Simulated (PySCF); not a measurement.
# State search for HAt⁺

Unrestricted PBE0; H cc-pVDZ, At cc-pVDZ-PP with ECP60; scalar-relativistic core potentials (PySCF 2.14). Outer shells of the fragments: H 1s1; At+ 5d10 6s2 6p4.

Followed along the bond (rough minima from three points):

```csv
2Ms+1,unpaired,⟨S²⟩ at the start,R at minimum (Å),Te (eV)
2,π ↑,0.75,1.73,0.00
4,"σ ↑, π ↑↑",3.75,none in the scan,≤ 3.83
```

Solutions found at the starting distance of 1.845 Å, counted from the lowest of them; the search is not exhaustive and high or unbound solutions are not listed, so other states can lie among these:

```tsv
2Ms+1	unpaired	term	E (eV)	⟨S²⟩	⟨Lz²⟩	μ (D)
2	π ↑	²Π	0.00	0.75	1.00	-1.04
2	σ ↑	²Σ⁺	3.37	0.75	0.00	-2.29
4	σ ↑, π ↑↑	⁴Σ⁻	4.19	3.75	0.00	0.69
2	σ ↓, π ↑↑	mixed	4.48	1.76	0.00	0.51
2	σ ↑, π ↑↓	mixed	4.75	1.76	2.01	0.59
4	σ ↑↑, π ↑	⁴Π	5.75	3.75	1.00	-0.62
```

A term symbol is given only where ⟨S²⟩ and ⟨Lz²⟩ are close to those of a pure state; real π, δ and φ orbitals otherwise mix terms. A positive dipole points towards At; it is taken about the centre of mass and depends on that origin.

These are scalar-relativistic numbers at best; spin–orbit coupling would shift them, the dissociation energy most. Counting both spins, an empty level lies below a filled one in some of these solutions, because spin and occupation are held.

Timing: the PySCF run behind this (2 atoms in its input) took 3.4 s of wall time on one thread of Arm Neoverse V1. The host was shared with other jobs, which can slow a run.
